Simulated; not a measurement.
Born–Oppenheimer molecular dynamics of H₅SeSi (7 atoms, charge 0, multiplicity 2). It starts at the highest image of a converged band. Of that band: A vibrational analysis at the climbing image gives one clearly imaginary mode, 175i cm⁻¹, and a faint second one (30i cm⁻¹) that may be numerical noise or a soft torsion: probably a first-order saddle point.

These are results of an electronic-structure code, UKS BHLYP-D4/def2-SVP, not measurements.

```
ensemble                      : NVE (velocity Verlet)
time step                     : 0.5 fs
steps asked                   : 200
starting velocities drawn for : 100 K
seed                          : 5709
```

First frame:

```xyz
7
Properties=species:S:1:pos:R:3
H -0.569 -0.335 0.725
Se -1.045 -0.908 2.075
Si 0.199 0.436 -1.057
H 0.333 -0.978 2.558
H -0.695 -0.017 -2.146
H 1.566 -0.109 -1.214
H 0.212 1.911 -0.941
```

Task: How far do the bonds stretch over the last three quarters of this one trajectory? (Pairs bonded in most of those frames.)

Result: 
```json
{"bond": "H1–Se2", "mean (Å)": "1.489", "spread (Å)": "0.031", "shortest": "1.43", "longest": "1.55"}
{"bond": "Se2–H4", "mean (Å)": "1.461", "spread (Å)": "0.006", "shortest": "1.45", "longest": "1.47"}
{"bond": "Si3–H5", "mean (Å)": "1.480", "spread (Å)": "0.008", "shortest": "1.47", "longest": "1.49"}
{"bond": "Si3–H6", "mean (Å)": "1.480", "spread (Å)": "0.010", "shortest": "1.47", "longest": "1.50"}
{"bond": "Si3–H7", "mean (Å)": "1.483", "spread (Å)": "0.026", "shortest": "1.44", "longest": "1.52"}
```

Mean temperature of the second half: 104 K. The conserved energy stayed within 0.044 meV per atom of its start (net change -0.0044 meV per atom), so the integration is sound. A run of 0.1 ps of so small a system gives no equilibrium averages.

Time of the run: 6.9 min on 2 threads of Arm Neoverse V1, on a shared host, peak memory 0.19 GiB.
